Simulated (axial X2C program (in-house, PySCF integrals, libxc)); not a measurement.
Spin–orbit effects down a group: molecules with F, CCSD(T)

All values come from calculations with an in-house all-electron X2C program for linear molecules (integrals from PySCF), spin-free (one-electron X2C) or two-component (2c: spin–orbit coupling with atomic mean-field Coulomb and Gaunt terms, which also bring small scalar terms), in Dyall basis sets with cores contracted in-house; open shells are unrestricted.

Basis sets: At dyall-cv3z, Br dyall-cv3z, F dyall-av3z, I dyall-cv3z, Ts dyall-cv3z. Frozen shells (counts by l): BrF Br 3s2p1d, F 1s, 14 electrons correlated; IF I 4s3p2d, F 1s, 14 electrons correlated; AtF At 5s4p2d1f, F 1s, 24 electrons correlated; TsF Ts 6s5p3d2f, F 1s, 24 electrons correlated. Coupled cluster in natural virtuals with an MP2 remainder. Where the outer core of a metal is frozen, bonds come out longer and ionisation energies lower. Frozen cores can differ along the series, which adds to the trend.

```tsv
molecule	spin-free state	Re (Å)	ωe (cm⁻¹)	De (eV)	2c state	Re 2c (Å)	ωe 2c (cm⁻¹)	De 2c (eV)
BrF	M_S = 0, Λ = 0	1.768	667.8	2.62	Ω = 0	1.770	663.7	2.48
IF	M_S = 0, Λ = 0	1.916	617.9	2.94	Ω = 0	1.924	602.3	2.71
AtF	M_S = 0, Λ = 0	2.002	580.1	n/a	Ω = 0	2.052	517.9	n/a
TsF	M_S = 0, Λ = 0	2.105	554.3	n/a	Ω = 0	2.222	467.9	n/a
```

Each entry is the lowest single determinant of a limited PBE0 search at one distance. De goes to single-determinant-based atoms at the same level (for ions the charge split of lowest energy) and is withheld (n/a) where an atom does not fit its ground term or J level. Main or longest-lived isotopes.

Time and hardware: 8 timed runs behind this (inputs of 2 atoms) needed 34 s to 9.8 min of wall time each (median 2.8 min), on 1 to 2 threads of various Arm Neoverse and Intel Xeon processors. The hosts were shared with other jobs.
